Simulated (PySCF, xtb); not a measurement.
C3H7ClSi, SMILES C[SiH2]/C=C/Cl.

GFN2-xTB (xtb) at its own geometry gives an orbital gap of 4.28 eV and a dipole moment of 1.97 D.

Coordinates come from a ωB97X-D3(BJ)/def2-SVP optimisation. The structure was generated by enumeration; whether it is a known compound was not checked. The values are those of a single conformer.

### Question
What does B3LYP/def2-TZVP (PySCF) give? (An estimate is asked for; the answer gives what the named calculation found.)

### Answer
gap 6.40 eV (levels -7.28 and -0.89 eV), dipole 1.43 D.
